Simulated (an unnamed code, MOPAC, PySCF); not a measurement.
Pair of molecules: HF (SMILES F) (first 2 atoms) with CHF3 (SMILES FC(F)F); geometry from B3LYP-D3(BJ)/def2-TZVP, rigid monomers moved along the line of their centres of mass till H2···F3 is 2.84 Å.
(charge 0, multiplicity 1):
```xyz
7

F      0.25024     0.23257    -0.14423
H     -0.02466     0.91422     0.42293
F     -0.21002     1.10133     3.25069
C      0.17425    -0.07384     3.81547
F     -0.86562    -0.55697     4.49877
F      1.16804     0.18888     4.66688
H      0.49242    -0.76705     3.03820
```

Counterpoise-corrected where a basis set is named; no monomer relaxation. Rows marked so take none.

Correlated levels freeze the cores. CBS: X⁻³ extrapolation of the correlation energy, Hartree–Fock from the larger set. Rows in 3-21G, 6-311+G**, 6-31G* carry no dispersion term and start afresh at each structure (6-31G* with six Cartesian d functions). MP2/6-31G* freezes PySCF's default core. The state that AM1, PM3 reach isn't checked.

Codes used: unnamed code; MOPAC for AM1, PM3 (differences of heats of formation); PySCF for 3-21G rows, 6-311+G** rows, 6-31G* rows, the dispersion terms. Each number belongs to the level named beside it.

Other levels give for the interaction energy: PBE/def2-TZVPPD -59.7; B3LYP/def2-TZVPPD -49.1; B3LYP-D3(BJ)/def2-TZVPPD -65.3; wB97M-V/def2-TZVPPD -65.9; MP2/CBS(aug-cc-pVDZ, aug-cc-pVTZ) + ΔCCSD(T)/aug-cc-pVDZ -66.6 meV.

Common cheap choices:

```
level                              interaction energy (meV)  less -66.6 (MP2/CBS(aug-cc-pVDZ, aug-cc-pVTZ) + ΔCCSD(T)/aug-cc-pVDZ)
---------------------------------  ------------------------  ---------------------------------------------------------------------
AM1                                                   -34.4                                                                   32.2
PM3                                                   -26.6                                                                   39.9
HF/3-21G (no counterpoise)                            -86.2                                                                  -19.6
HF/6-31G*                                             -55.2                                                                   11.4
B3LYP/3-21G (no counterpoise)                         -90.3                                                                  -23.8
B3LYP/6-31G* (no counterpoise)                        -88.5                                                                  -21.9
B3LYP/6-311+G** (no counterpoise)                     -63.4                                                                    3.2
MP2/6-31G* (no counterpoise)                          -91.3                                                                  -24.7
```
